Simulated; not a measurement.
Reaction (cleavage of the Ga–B bond): `C[BH][GaH][CH3]` + CH₃OH → `C[O][GaH][CH3]` + `BC`

Gas-phase electronic energies from the program, PBE0-D4/def2-TZVP geometries. CCSD(T)/CBS adds triple-zeta CCSD(T) − MP2 to the extrapolated MP2 energy (def2 sets, frozen cores). This one scheme is used for every species. Functionals use def2-TZVPP. For Ga outer-core shells are correlated without core-valence functions, which leaves a few kJ/mol of doubt a bond. Scalar relativity is left out up to krypton. Each species was taken in one conformer, which may not be the lowest.

| level | ΔE (kcal/mol) |
| --- | --- |
| r2SCAN-D4 | -21.1 |
| ωB97M-V | -21.1 |
| HF/def2-TZVPP | -23.9 |
| MP2/CBS(def2) | -22.2 |

Q: What does CCSD(T)/CBS give? (Best estimate.)

A: Computed: -20.6 kcal/mol. The listed levels differ from it by -0.5, -0.5, -3.3, -1.6 kcal/mol.

Largest T1 diagnostic among the species: 0.014.

In def2-TZVPP, CCSD(T) changes the Hartree–Fock value by +2.3 kcal/mol (the triples alone add −0.1 kcal/mol) and MP2 changes it by +0.7 kcal/mol.

CCSD(T)/CBS has its own doubt, a few kJ/mol and more with outer-core shells, so smaller differences from it don't rank the levels.

Wall times of runs on species here (6 to 12 atoms): PBE0-D4/def2-TZVPP single point (4 runs), 1.2 to 3.2 s each; CCSD(T)/def2-TZVPP single point (4 runs), 6.5 s to 6.3 min each. They ran on 2 to 4 threads of Arm Neoverse V2 (where recorded). Some hosts were shared, and the program was a development build.
